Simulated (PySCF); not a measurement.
Compound: C2H14N2Si5.
Numbering: `[CH3:1][SiH2:2][Si@@:3]([SiH3:4])([SiH2:5][NH2:6])[SiH2:7][C:8]#[N:9]` (hydrogens: H10, H11, H12 on C1; H13, H14 on Si2; H15, H16, H17 on Si4; H18, H19 on Si5; H20, H21 on N6; H22, H23 on Si7)

Method: PySCF, PBE0-D3(BJ)/def2-SVP geometry optimisation, gas phase; density fitting, grid level 1; the optimiser is geomeTRIC in internal coordinates, started from a GFN2-xTB structure.

Step 0: E = -44632.7017 eV
```
atom  x, y, z in Å  |  force x, y, z in eV/Å
C1      3.4111   -0.2312    0.4823   -0.503  -0.253   0.054
Si2     1.8966   -1.3092    0.8751    0.685   0.690  -0.288
Si3    -0.0120   -0.2385    0.0231    0.185  -0.041   0.133
Si4     0.3181    0.3194   -2.2386   -0.015  -0.070   0.329
Si5    -2.0041   -1.4777    0.2915   -0.549   0.426  -0.183
N6     -3.4402   -0.6609   -0.1883   -0.086  -0.014  -0.036
Si7    -0.2248    1.7982    1.1964   -0.492  -0.090  -0.153
C8     -2.0238    2.2708    1.0503    1.500  -0.381   0.082
N9     -3.1468    2.4627    0.9124   -1.673   0.298  -0.172
H10     4.3298   -0.6682    0.8628    0.384  -0.301   0.232
H11     3.5304   -0.1006   -0.5897    0.012   0.052  -0.523
H12     3.3129    0.7574    0.9231   -0.088   0.466   0.219
H13     1.8609   -1.4970    2.3326   -0.280  -0.004   0.524
H14     2.1272   -2.6395    0.2977   -0.134  -0.484  -0.327
H15     0.5813   -0.8702   -3.0529    0.079  -0.590  -0.196
H16    -0.8484    0.9841   -2.8254   -0.577   0.252  -0.084
H17     1.4524    1.2241   -2.4518    0.488   0.360   0.109
H18    -2.2357   -1.8329    1.6935    0.267  -0.145   0.616
H19    -1.9818   -2.6837   -0.5423    0.370  -0.478  -0.286
H20    -3.6134   -0.5066   -1.1680   -0.045   0.028  -0.385
H21    -3.7394    0.1503    0.3305   -0.110   0.331   0.224
H22     0.4616    2.9948    0.6913    0.394   0.205  -0.330
H23    -0.0166    1.7813    2.6504    0.190  -0.255   0.442
```

**Question.** Estimate the geometry and energy of step 1. (The exact step hangs on the optimiser's Hessian estimate; all steps are aligned on step 0, rigid shifts and turns removed.)

**Answer.** E = -44632.9239 eV, largest force 0.274 eV/Å
```
atom  x, y, z in Å  |  force x, y, z in eV/Å
C1      3.4739   -0.1984    0.4793   -0.006   0.055  -0.019
Si2     1.9513   -1.2478    0.8508   -0.077  -0.100   0.085
Si3    -0.0189   -0.2601    0.0478   -0.070   0.099  -0.063
Si4     0.2919    0.2849   -2.2077   -0.030   0.068   0.043
Si5    -2.0706   -1.4350    0.2854    0.226  -0.150   0.035
N6     -3.4906   -0.6060   -0.2428    0.044   0.004   0.013
Si7    -0.2651    1.7617    1.2045    0.153  -0.083  -0.107
C8     -2.0605    2.2452    1.0619   -0.091   0.060   0.000
N9     -3.1981    2.4386    0.9303    0.080  -0.018   0.022
H10     4.3888   -0.6672    0.8775   -0.069  -0.016  -0.004
H11     3.6035   -0.0650   -0.6064   -0.020  -0.017   0.018
H12     3.3821    0.8025    0.9308   -0.012  -0.030   0.001
H13     1.7769   -1.4319    2.3290    0.064  -0.011  -0.024
H14     2.0709   -2.6039    0.2243    0.034   0.026   0.013
H15     0.5477   -0.9596   -2.9974    0.001  -0.001  -0.005
H16    -0.9304    0.9566   -2.7496    0.004   0.002  -0.026
H17     1.4579    1.2091   -2.3699    0.000  -0.005  -0.028
H18    -2.1736   -1.7830    1.7374   -0.103   0.022  -0.055
H19    -1.8852   -2.6771   -0.5319   -0.103   0.034   0.036
H20    -3.6330   -0.4737   -1.2395    0.019  -0.022   0.029
H21    -3.7822    0.2298    0.2605    0.018  -0.025  -0.027
H22     0.5340    2.8779    0.6192   -0.032   0.059   0.059
H23     0.0246    1.6294    2.6624   -0.029   0.048   0.006
```

The energy changes by -0.2222 eV. The first-order estimate −F·Δx gives -0.5368 eV and the mean of the old and new forces, exact on a quadratic surface, -0.2142 eV. The step makes an angle of 70° with the force vector and moves no atom by more than 0.158 Å.

The cost below is that of the whole optimisation. Hardware: Intel Xeon 6975P-C, one thread, shared host with 192 logical CPUs at a one-minute load of 117. Cost: 6.2 min wall, 0.97 GiB resident at most.
